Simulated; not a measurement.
Reactions of C$_{2}$H$_{2}$N$_{2}$Si (`N#C[SiH2]C#N`).

Isolated molecules relaxed with PBE0-D4/def2-TZVP; ΔE leaves out vibrations. CBS: MP2 limit from def2 TZ/QZ plus the TZ coupled-cluster correction, frozen cores. This one scheme is used for every species, atoms too. Functionals use def2-TZVPP. B3LYP here is the variant with VWN-RPA as its local correlation; programs differ in this. No spin–orbit coupling; open shells (•) take unrestricted orbitals. Spin–orbit coupling would lower the free atoms: a little for C, Si. Elements past krypton have def2 core potentials. Bonds to Sn are less sure, by a few kJ/mol each and by 10 to 20 or more in all where they break to atoms, as the def2 sets lack core-valence functions. One conformer a species, not always the lowest.

```json
{"reaction": "`N#C[SiH2]C#N` + H₂ → `N#C[SiH3]` + `C#N`", "B3LYP-D4 (eV)": "0.04"}
{"reaction": "`N#C[SiH2]C#N` + CH₃OH → `CO[SiH2]C#N` + `C#N`", "B3LYP-D4 (eV)": "-0.76"}
{"reaction": "`N#C[SiH2]C#N` + PH₃ → `N#C[SiH2]P` + `C#N`", "B3LYP-D4 (eV)": "0.05"}
{"reaction": "`N#C[SiH2]C#N` + `OBO` → `N#COBO` + `N#C[SiH3]`", "B3LYP-D4 (eV)": "1.16"}
{"reaction": "`N#C[SiH2]C#N` + `O[SiH3]` → `N#CO[SiH3]` + `N#C[SiH3]`", "B3LYP-D4 (eV)": "0.96"}
{"reaction": "`N#C[SiH2]C#N` → 2 C• + 2 H• + 2 N• + Si•", "B3LYP-D4 (eV)": "32.00"}
{"reaction": "`N#C[SiH2]C#N` + `C#C[SiH2]C#C` → 2 `C#C[SiH2]C#N`", "B3LYP-D4 (eV)": "-0.11"}
{"reaction": "`N#C[SiH2]C#N` + `[Cl][SnH2][Cl]` → `N#C[SiH2]Cl` + `N#[C][SnH2][Cl]`", "B3LYP-D4 (eV)": "0.14"}
{"reaction": "`N#C[SiH2]C#N` + `C[Si](C)(Cl)Cl` → `N#C[SiH2]Cl` + `C[Si](C)(Cl)C#N`", "B3LYP-D4 (eV)": "-0.01"}
{"reaction": "`N#C[SiH2]C#N` + BH₃ → `B[SiH2]C#N` + `C#N`", "B3LYP-D4 (eV)": "0.39"}
```

(1) Give the CCSD(T)/CBS values in the same order. (An estimate is asked.)

Largest T1 diagnostic: 0.015, for `N#COBO`.

Results:

(1) The calculation gave: 0.05, -0.75, 0.04, 1.32, 1.14, 31.83, -0.11, 0.08, -0.01, 0.39 eV.

Wall times of runs on species here (2 to 12 atoms): PBE0-D4/def2-TZVPP single point (21 runs), 0.05 to 6 s each; B3LYP-D4/def2-TZVPP single point (21 runs), 0.1 to 10 s each; PBE0-D4/def2-TZVP relaxation (21 runs), 0.15 to 52 s each; CCSD(T)/def2-TZVPP single point (21 runs), 0.1 s to 5.4 min each; PBE0-D4/def2-TZVP vibrational analysis (20 runs), 0.15 s to 4.6 min each. They ran on 2 to 4 threads of various AMD EPYC and Arm Neoverse processors (where recorded). Some hosts were shared with other jobs. The program was a development build.
